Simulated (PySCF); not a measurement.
## How methods differ on the ionisation energy of Ra⁴⁷⁺

Ra⁴⁷⁺ [Kr] 4d5 (6S) → Ra⁴⁸⁺ [Kr] 4d4 (5D), as a difference of total energies. Computed with PySCF 2.14 in an uncontracted even-tempered set (18 s from 5.6 bohr⁻², ratio 2.5; 14 p from 7.3 bohr⁻², ratio 2.5; 9 d from 7.3 bohr⁻², ratio 2.5; 4 f from 33 bohr⁻², ratio 2.7; 3 g from 50 bohr⁻², ratio 2.7), with the spin-free X2C one-electron Hamiltonian (Gaussian nucleus). Correlated levels: outer shells: [Ar] 3d10 frozen; virtual orbitals above 40 to 60 times the deepest correlated orbital energy dropped. The calculations carry no spin-orbit coupling.

```tsv
method	ionisation energy (eV)
UHF	2574.6
MP2 (outer shells)	2574.5
SCS-MP2 (outer shells)	2574.3
CCSD (outer shells)	2574.4
CCSD(T) (outer shells)	2574.4
```

Spin-orbit coupling is strong in these open shells (close to jj coupling). The scalar numbers leave it out and a first-order estimate fails, so it can dominate the gap to the real levels.

Breit and QED terms and the two-electron picture change are absent.

For comparison: 2544 ± 4 eV (theoretical estimate listed by NIST; NIST Atomic Spectra Database, ionization energies).
